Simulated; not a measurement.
Stepwise reaction of `[CH3][SnH2][I]` with hydrogen fluoride, as a gas-phase model of exchange steps in deposition or etching. ΔE in kJ/mol; ΔG adds harmonic PBE0-D4 terms to CCSD(T)/CBS, at 1 bar.

Calculated with an electronic-structure code (gas phase, PBE0-D4/def2-TZVP geometries, no zero-point term in ΔE). CBS: MP2 limit from def2 TZ/QZ plus the TZ coupled-cluster correction, frozen cores. This one scheme is used for every species. DFT in def2-TZVPP. B3LYP here is the variant with VWN-RPA as its local correlation; programs differ in this. Elements past krypton have def2 core potentials. For I, Sn outer-core shells are correlated without core-valence functions, which leaves a few kJ/mol of doubt a bond.

```json
{"step": "2", "reaction": "`[CH3][SnH]([F])[I]` + H–F → `[CH3][Sn]([F])([F])[I]` + H₂", "PBE-D4": "-45.8", "B3LYP-D4": "-47.0", "ωB97M-V": "-41.7", "CCSD(T)/CBS": "-41.3", "ΔG(500 K)": "-41.9"}
```

Problem. Give the row of step 1, `[CH3][SnH2][I]` + H–F → `[CH3][SnH]([F])[I]` + H₂. (An estimate is asked.)

Solution. Computed: 
```tsv
step	reaction	PBE-D4	B3LYP-D4	ωB97M-V	CCSD(T)/CBS	ΔG(500 K)
1	`[CH3][SnH2][I]` + H–F → `[CH3][SnH]([F])[I]` + H₂	-47.5	-49.4	-43.7	-43.0	-43.6
```

Problem. By hand: ΔE of the 2 steps together at CCSD(T)/CBS.

Solution. (-43.0) + (-41.3) = -84.3 kJ/mol, or -42.1 kJ/mol a step.

In ΔE the steps differ by no more than 1.7 kJ/mol. All are downhill at CCSD(T)/CBS. ΔG lies between -43.6 and -41.9 kJ/mol a step. PBE-D4 differs from CCSD(T)/CBS by -4.5 to -4.5 kJ/mol a step. Only this route is followed, and other bonds may react first. Isolated molecules leave out the surface, adducts and barriers. Largest T1 diagnostic: 0.012.

Wall-clock times of runs on species here (2 to 8 atoms): PBE-D4/def2-TZVPP single point (5 runs), 0.1 to 2.3 s each; B3LYP-D4/def2-TZVPP single point (5 runs), 0.1 to 4.5 s each; PBE0-D4/def2-TZVP relaxation (5 runs), 0.15 to 30 s each; CCSD(T)/def2-TZVPP single point (5 runs), 0.1 s to 5.3 min each. They ran on 2 to 4 threads of various Arm Neoverse and Intel Xeon processors (where recorded). Some hosts were shared with other jobs. The program was a development build.
